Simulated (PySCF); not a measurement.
**EPR parameters of C5H10FSSi**

C5H10FSSi (doublet state).
Structure used (GFN2-xTB), in Å, numbered top down from 1:
```
atom  x, y, z in Å
F1     0.9109   -0.1805    2.1261
C2     0.8007    0.7548    1.1085
Si3   -1.0222    1.3752    1.0151
C4    -1.9528   -0.0972    0.2565
C5    -1.1677   -0.6279   -0.9462
C6     0.2515   -1.0534   -0.5769
C7     1.1578    0.1196   -0.2232
S8     2.9032   -0.5094   -0.2538
H9     1.5160    1.5481    1.3599
H10   -1.0494    2.5868    0.1856
H11   -2.0663   -0.9015    0.9863
H12   -2.9571    0.1889   -0.0577
H13   -1.6898   -1.4937   -1.3627
H14   -1.1247    0.1360   -1.7278
H15    0.6956   -1.5867   -1.4213
H16    0.2262   -1.7406    0.2722
H17    1.1024    0.8924   -0.9967
H18    3.4570    0.5953    0.2444
```

The hyperfine couplings belong to this conformer and change with its torsions.

The species is `C1[SiH][C@@H](F)[C@H](CC1)S` [radical].

Method used: UKS B3LYP, pcH-1 on C F H S Si, non-relativistic, mean-field spin-orbit, GIAO in PySCF. One conformer (not necessarily the lowest) at the GFN2-xTB geometry, without solvent, vibrations or thermal averaging. A GFN2-xTB geometry isn't a minimum of the functional, and hyperfine couplings can be far from their values at a DFT geometry, by a factor of two or more for some ions and for spin on atoms past the first row. The SCF solution wasn't tested for stability.

| Quantity | Value |
| --- | --- |
| g1, g2, g3 | 2.00218, 2.00278, 2.00437 |
| g_iso | 2.00311 |
| Form of g | rhombic: the two nearest values differ by 27 % of g3 − g1 |
| ⟨S²⟩ | 0.7515 (exact 0.7500) |
| α and β electrons | 40, 39 |
| HOMO–LUMO gap, α and β orbitals | 5.99, 3.68 eV |
| Basis functions | 320 |

Isotropic coupling and dipolar principal values T1 to T3, in MHz; ρ(0) is the spin density at the nucleus:

```csv
atom,isotope,a_iso,of which spin–orbit,T1,T2,T3,Mulliken spin population,ρ(0) (bohr⁻³)
F1,19F,17.1,0.0,-2.9,0.4,2.5,0.00,0.0041
C2,13C,6.3,0.0,-4.1,-3.9,8.0,0.00,0.0056
Si3,29Si,-496.8,1.0,-170.4,84.4,85.9,0.94,0.5601
C4,13C,23.0,0.0,-5.2,-4.8,10.0,0.00,0.0204
C5,13C,24.3,0.0,-2.9,-2.8,5.7,0.02,0.0217
C6,13C,0.4,0.0,-0.4,-0.3,0.7,0.00,0.0003
C7,13C,22.0,0.0,-1.8,-1.5,3.3,0.01,0.0196
S8,33S,0.4,0.0,-2.5,-2.2,4.7,0.02,0.0010
H9,1H,-1.1,0.0,-3.7,-2.2,5.9,0.00,-0.0002
H10,1H,53.8,0.0,-9.2,0.9,8.4,0.01,0.0120
H11,1H,3.3,0.0,-4.6,-2.5,7.1,0.00,0.0007
H12,1H,-2.8,0.0,-4.2,-1.9,6.1,0.00,-0.0006
H13,1H,23.1,0.0,-2.0,-0.7,2.8,0.01,0.0052
H14,1H,0.0,0.0,-3.0,-0.8,3.9,0.00,0.0000
H15,1H,2.1,0.0,-1.1,-0.5,1.6,0.00,0.0005
H16,1H,0.1,0.0,-1.3,-1.0,2.3,0.00,0.0000
H17,1H,2.2,0.0,-2.8,-0.7,3.5,0.00,0.0005
H18,1H,0.5,0.0,-1.2,-0.3,1.4,0.00,0.0001
```

The largest Mulliken spin population is on Si3 (+0.94). The angles at Si3 add up to 325.4°, so it is pyramidal.

Under fast tumbling the dipolar parts average out, and these isotropic splittings remain (the largest six): 1 × 1H (H10, I = 1/2, 2 lines) with 1.92 mT, 1 × 1H (H13, I = 1/2, 2 lines) with 0.82 mT, 1 × 19F (F1, I = 1/2, 2 lines) with 0.61 mT, 1 × 1H (H11, I = 1/2, 2 lines) with 0.12 mT, 1 × 1H (H12, I = 1/2, 2 lines) with 0.10 mT and 1 × 1H (H17, I = 1/2, 2 lines) with 0.08 mT.

The 13C coupling of C5 (24.3 MHz) shows only in satellite lines or after enrichment, since that isotope makes up about 1.07 % of natural carbon.

The 29Si coupling of Si3 (-496.8 MHz) shows only in satellite lines or after enrichment, since that isotope makes up about 4.7 % of natural silicon.

Hardware: Arm Neoverse N1, one thread, shared host. Cost: 3.4 min wall (grids of density and orbitals included), 1.2 GiB resident at most.
